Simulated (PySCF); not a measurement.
C3H10Si2.
Bonds: C1–Si2, Si2–C3, C3–Si4, Si4–C5, Si2–C5. Hydrogens: H6, H7, H8 on C1; H9 on Si2; H10, H11 on C3; H12, H13 on Si4; H14, H15 on C5.

A linear-response calculation (PySCF, def2-SVPD basis, gas phase, vertical, core orbitals frozen in the response) gave these numbers; the functional is withheld.

Orbital energies (eV): HOMO-3 -10.18, HOMO-2 -9.99, HOMO-1 -9.63, HOMO -8.77, LUMO 1.17, LUMO+1 1.17, LUMO+2 1.48.

```csv
state,E (eV),f,"main configurations (H = HOMO, L = LUMO)"
S1,6.64,0.0010,H→L+1 (94%)
S2,6.87,0.0014,"H→L (43%), H→L+3 (29%), H→L+2 (20%)"
S3,7.07,0.0009,"H→L (43%), H→L+2 (40%)"
S4,7.50,0.0004,"H-1→L+3 (39%), H-1→L+2 (28%), H-1→L (23%)"
S5,7.71,0.067,"H→L+3 (51%), H→L+2 (33%)"
S6,7.83,0.0003,"H-1→L (57%), H-1→L+2 (23%)"
```

Triplets (Tamm–Dancoff): T1 6.42 eV, H→L+1 (90%); T2 6.56 eV, H→L+3 (37%), H→L (27%), H→L+2 (26%); T3 6.82 eV, H→L (51%), H→L+2 (29%), H→L+4 (8%); T4 7.09 eV, H-1→L+1 (72%).

Vertical ionisation energy by ΔSCF with the same functional: 9.46 eV. Mean static polarisability: 87.3 au.

Question: Name the functional.
A. PBE0
B. PBE
C. HF
D. CAM-B3LYP

Answer: D. CAM-B3LYP is range-separated, 19% exact exchange at short range and 65% at long range (ω = 0.33 bohr⁻¹). In this run −ε(HOMO) = 8.77 eV differs from the ΔSCF value by -0.69 eV, and S1 differs from the orbital gap of 9.93 eV by -3.29 eV. The ratio −ε(HOMO)/IP is 0.93. Small neutral molecules mostly give 0.85 to 0.93 with CAM-B3LYP, 0.5 to 0.7 with PBE, 0.7 to 0.83 with PBE0; with Hartree–Fock the ratio is 1 or more (Koopmans' value less the relaxation energy is the ΔSCF value).

Computed, not measured: TDDFT CAM-B3LYP/def2-SVPD, vertical, gas phase, core orbitals frozen in the response (PySCF 2.14.0, density-fitted response routines). Isolated species at its PBE0-D3(BJ)/def2-SVP geometry, gas phase.

Timing: the TDDFT CAM-B3LYP/def2-SVPD run behind this (15 atoms in its input) needed 79 s (wall time) on one thread of Arm Neoverse V1, with a peak memory of 1 GiB. The host was shared with other jobs, which can slow a run.
